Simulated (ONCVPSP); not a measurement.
An all-electron radial function and its pseudo partner (radium (Ra))

Columns: radius, all-electron u(r) and pseudo u(r) of the 6s shell (level -37.93 eV) of radium in the configuration [Xe] 4f14 5d10 6s2 6p6 7s1.5; LDA (Perdew-Zunger), scalar-relativistic, ONCV scheme, ONCVPSP 4.0.1.

```csv
r (bohr),all-electron,pseudo
0.143,-0.1764,0.1085
0.285,0.3358,0.2161
0.428,-0.1733,0.3232
0.570,-0.5049,0.4255
0.713,-0.3684,0.5217
0.855,-0.0050,0.6082
0.998,0.3734,0.6838
1.140,0.6613,0.7441
1.283,0.8399,0.7859
1.425,0.9203,0.8059
1.568,0.9283,0.8043
1.710,0.8878,0.7831
1.853,0.8179,0.7446
1.995,0.7340,0.6913
2.138,0.6451,0.6253
2.280,0.5587,0.5518
2.423,0.4774,0.4759
2.565,0.4045,0.4043
2.708,0.3395,0.3395
2.850,0.2835,0.2834
2.992,0.2354,0.2353
3.135,0.1943,0.1943
3.278,0.1597,0.1597
3.420,0.1311,0.1311
3.563,0.1071,0.1071
3.705,0.0874,0.0874
```

Problem. How many radial nodes do the two functions have?

Solution. The all-electron 6s function has n − l − 1 = 5 (the table is too coarse to show those close to the nucleus); the pseudo-wave has 0, since the states of the same l below it are removed with the core.

Problem. At about which radius was the pseudo-wave matched?

Solution. 2.85 bohr. The columns agree to 0.0005 from 2.56 bohr on; several derivatives are matched, so the curves merge somewhat inside the radius.

Problem. Is the pseudo-wave norm-conserving?

Solution. Yes: the ONCV scheme keeps the norm inside the radius equal to the all-electron one, which fixes the energy derivative of the logarithmic derivative at the level.

The ONCVPSP run behind this took 3.2 s (wall time) on one thread (processor not recorded).
